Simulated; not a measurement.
All-electron atom: Ir II in [Xe] 4f14 5d7 6s1. Calculated with a radial shooting solver on a logarithmic mesh with Libxc functionals: scalar-relativistic Kohn-Sham, r2SCAN, spin-polarised, spherical densities, finite nucleus; open shells are filled with parallel spins first (spin-orbit coupling, left out, can overturn this in heavy ions); meta-GGA in the generalised Kohn-Sham scheme; Fermi nuclear charge, rms radius 5.4032 fm.

Unscreened Slater integrals over Kohn-Sham orbitals (eV). They are taken over the spin-up orbitals.

integral     value
F0(6s,6s)   9.3197
F0(6s,5d)   10.867
G2(6s,5d)   2.8467
F0(6s,5p)   11.559
G1(6s,5p)  0.90119
F0(6s,4f)   12.264
G3(6s,4f)  0.35724
F0(5d,5d)   14.874
F2(5d,5d)   7.6136
F4(5d,5d)   4.9972
F0(5d,5p)   17.274
F2(5d,5p)   8.3398
G1(5d,5p)   9.9113
G3(5d,5p)   6.1009
F0(5d,4f)   19.463
F2(5d,4f)   4.3517
F4(5d,4f)   2.0037
G1(5d,4f)   1.4656
G3(5d,4f)   1.3466
G5(5d,4f)   1.0681
F0(5p,5p)   21.482
F2(5p,5p)   11.568
F0(5p,4f)   26.463
F2(5p,4f)   8.2345
G2(5p,4f)   3.2804
G4(5p,4f)   2.7273
F0(4f,4f)   46.580
F2(4f,4f)   22.929
F4(4f,4f)   14.557
F6(4f,4f)   10.523

Derived for the open shells (J is the average intra-shell exchange parameter used in DFT+U). 5d: Racah B = F2/49 - 5 F4/441 = 0.09872 eV, C = 35 F4/441 = 0.3966 eV, C/B = 4.02, F4/F2 = 0.656, J = (F2 + F4)/14 = 0.9008 eV.

Time and hardware: the run behind this took 0.27 s on one thread (processor not recorded).
